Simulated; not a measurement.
Program: an electronic-structure code. Geometries: PBE0-D4/def2-TZVP. ΔE: electronic, gas phase. CCSD(T)/CBS adds triple-zeta CCSD(T) − MP2 to the extrapolated MP2 energy (def2 sets, frozen cores). This one scheme is used for every species. DFT in def2-TZVPP. B3LYP here is the variant with VWN-RPA as its local correlation; programs differ in this. One conformer a species, not always the lowest.

Consider the redistribution: `C=CCN[SiH2]Cl` + `O=C=N[SiH3]` → `O=C=N[SiH2]Cl` + `C=CCN[SiH3]`.

```
   level  ΔE (eV)
 PBE0-D4     0.17
B3LYP-D4     0.17
 ωB97X-V     0.17
     PBE     0.16
```

(1) What does CCSD(T)/CBS give? (Estimate.)

Largest T1 diagnostic among the species: 0.016.

Results:

(1) The program gave: +0.16 eV. The listed levels differ from it by 0.01, 0.01, 0.01, 0.00 eV.

CCSD(T)/CBS has its own doubt, a few kJ/mol and more with outer-core shells, so smaller differences from it don't rank the levels.

Wall-clock times of runs on species here: PBE0-D4/def2-TZVP vibrational analysis (3 runs), 55 s to 4.2 min each. They ran on 2 to 4 threads (processor not recorded). Development build of the program.
